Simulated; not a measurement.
Problem. Successive ionisation energies (eV) of one element, from differences of total energies of ions in their ground configurations, starting at charge 88: 29099, 29562, 30026, 30490, 36660, 37253, 38094, 38540, 151513, 153291. Method: Dirac Kohn-Sham, PBE, spin-unpolarised, spherical densities, finite nucleus; open shells fill j = l - 1/2 first; Fermi nuclear charge, rms radius 5.84 fm (estimated from 0.836 A^(1/3) + 0.57 fm); computed with a radial shooting solver on a logarithmic mesh with Libxc functionals. Which element is it?

Solution. Californium (Z = 98). The first species listed is Cf88+ in [Ne], the last Cf97+ in 1s1.

Run times: 10 timed runs behind this took 0.01 to 0.04 s of wall time each (median 0.03 s), on one thread (processor not recorded).
